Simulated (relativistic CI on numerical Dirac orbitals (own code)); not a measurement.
**Sensitivity of the levels of Bh XXX to α and to the nuclear radius**

Calculated at this level of theory: Dirac-Coulomb-Breit CI, orbitals from a KLI potential per configuration, derivatives by finite differences, unscaled Slater integrals, QED left out (own radial code, finite nucleus).

Configuration list (outside the closed core [Kr] 4d10 4f14 5s2): 5p6.5d10, 5p6.5d9.5f, 5p6.5d9.6s, 5p5.5d10.5f, 5p6.5d9.6p. Double excitations out of closed p, d and f shells are left out; levels of such configurations are missing from the list, as are those of other unlisted configurations, and high levels can miss mixing partners.

With x = (α/α₀)² − 1 an excitation energy changes as ω = ω₀ + qx; K = 2q/ω₀ is the relative enhancement. Terms are leading LS components, so labels can repeat. The field-shift factor is F = δν/δ⟨r²⟩ for the transition from the lowest level.

Lowest level 5p6.5d10 1S_0.

```
           Level  ω₀ (cm⁻¹)    q (cm⁻¹)  F (GHz/fm²)
5p6.5d9.5f 3P°_0    1400966      -11460          184
5p6.5d9.5f 3P°_1    1419583       -6688          187
5p6.5d9.5f 3H°_5    1446004      -12130          187
5p6.5d9.5f 3D°_2    1447641       -8877          190
5p6.5d9.5f 3F°_3    1464935      -11030          190
5p6.5d9.5f 3G°_4    1469052      -11830          189
5p6.5d9.5f 3H°_6    1484805       31460          209
5p6.5d9.5f 1D°_2    1490981       30690          209
5p6.5d9.5f 3F°_4    1513947       31370          211
5p6.5d9.5f 3G°_5    1525068       30860          212
5p6.5d9.5f 3D°_3    1532005       30440          212
 5p6.5d9.6s 3D_3    1569540  -1.203e+06         7000
5p6.5d9.5f 3D°_1    1570421       90410          225
```

At this charge energies of transitions that change n are usually good to better than 1 %, and those within a shell (Δn = 0) to a few per cent.

(1) Which transition from the lowest level has the largest |K|?

Results:

(1) 5p6.5d9.6s 3D_3 at 1569540 cm⁻¹, K = -1.53.
